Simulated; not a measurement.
Values are calculated unless marked as measured or tabulated.
Ionisation of neutral lawrencium, [Rn] 5f14 7s2 7p1, to Lr+, [Rn] 5f14 7s2, under several functionals. Non-relativistic Kohn-Sham, spin-unpolarised, spherical densities, point nucleus; a radial shooting solver on a logarithmic mesh with Libxc functionals.

functional,E(Lr) (hartree),Exc (hartree),IE (eV),-e(HOMO) (eV),<r> HOMO (bohr),IE error (eV)
B86b exchange with PBE correlation,-33564.5222,-526.4769,4.342,2.309,5.072,-0.618
SOGGA,-33556.1897,-518.0835,4.279,2.253,5.063,-0.681
exchange-only PBE,-33556.2475,-518.1204,3.730,1.735,5.420,-1.230
Tao-Mo meta-GGA,-33560.2173,-522.1347,4.332,2.294,4.975,-0.628
PBE,-33562.9243,-524.8668,4.332,2.302,5.085,-0.628
AM05,-33551.6589,-513.5281,4.286,2.258,5.070,-0.674
OLYP,-33575.0347,-537.2816,4.128,2.114,5.183,-0.832
exchange-only LDA,-33540.3677,-502.1281,3.618,1.622,5.325,-1.342
exchange-only B88,-33558.2240,-520.1154,3.718,1.718,5.334,-1.242

NIST Atomic Spectra Database: 4.96 eV (measured). Closest: B86b exchange with PBE correlation. The Delta-SCF values span 0.72 eV, the total energies 34.67 hartree. The highest occupied level is 7p. Relativity is left out here, which matters for elements this heavy. Spin polarisation and multiplet splitting are left out, so open shells lie too high by an amount that depends on their filling.

Beside tabulated values, note that spin-unpolarised runs miss the spin-polarisation part of the exchange energy of open shells.

Timing: 18 timed runs behind this took 0.14 to 0.18 s of wall time each (median 0.16 s), on one thread (processor not recorded).
